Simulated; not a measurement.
Program: an electronic-structure code.

input.yaml

```yaml
accuracy: low
crystal:
  lattice:
    - [-2.29, -3.966396, 0.0]
    - [3.435, -1.983198, 0.0]
    - [0.0, 0.0, 7.17686]
  atoms:
    - { symbol: Be, position: [1.06351537, 0.82227622, -0.08912051] }
    - { symbol: Be, position: [0.85517085, 0.56297829, 0.07494041] }
    - { symbol: Be, position: [0.72411971, 0.09703762, 0.48654798] }
    - { symbol: Be, position: [0.27776326, 0.58424122, 0.73334787] }
    - { symbol: Be, position: [0.43916026, -0.25243765, 0.00818702] }
    - { symbol: Be, position: [0.45824619, 1.37857383, 0.26136477] }
    - { symbol: Be, position: [0.44478832, -0.34088138, 0.48753545] }
    - { symbol: Be, position: [0.37274531, 1.07049944, 0.76187896] }
    - { symbol: Be, position: [0.20982772, 0.33359206, 0.01898341] }
    - { symbol: Be, position: [-0.09332149, 0.2623312, 0.26978828] }
    - { symbol: Be, position: [0.19465351, 0.2500902, 0.53333338] }
    - { symbol: Be, position: [-0.10424736, 0.32505229, 0.77004708] }
    - { symbol: Be, position: [-0.26301373, 0.09562924, 0.03668847] }
    - { symbol: Be, position: [0.61168086, 0.83574307, 0.26634984] }
    - { symbol: Be, position: [-0.07543158, -0.34332108, 0.51106686] }
    - { symbol: Be, position: [0.73391308, 0.81664082, 0.74807799] }
    - { symbol: Li, position: [0.14343126, 0.8448738, 0.25314032] }
basis:
  ecutwfc: 420.0
kpoints:
  mp_grid: { grid: [2, 3, 2] }
hamiltonian:
  xc: pbe
  dispersion: d3bj
scf:
  occupations: { method: fermi_dirac, width: 0.15 }
  lower_state_search: "off"
  max_iter: 77
md:
  timestep: 6
  n_steps: 25
  ensemble: NVE
  temperature: 1680.0
  initial_velocities: maxwell_boltzmann
  seed: 858263
  friction: 0.01
```

Command:

```bash
$ dft run input.yaml --threads 1 --pin off --max-ram 3072MiB --backend cpu --events-out ev --progress --plain --runs-dir out
```

Question: Does this input run?

Answer: The program refused the input.

```
Error: YAML parse error: error: line 39 column 13: unknown variant `NVE`, expected one of nve, nve_milne, nvt_langevin, nvt_nose_hoover, npt_langevin
  --> <input>:39:13
   |
37 |   timestep: 6
38 |   n_steps: 25
39 |   ensemble: NVE
   |             ^ unknown variant `NVE`, expected one of nve, nve_milne, nvt_langevin, nvt_nose_hoover, npt_langevin
40 |   temperature: 1680.0
41 |   initial_velocities: maxwell_boltzmann
```

The PBE-D3(BJ) dynamics run behind this (17 atoms in its input) lasted 0.02 s of wall time on one thread of Arm Neoverse V1. The host was shared, so the time is rough. The program was a development build.
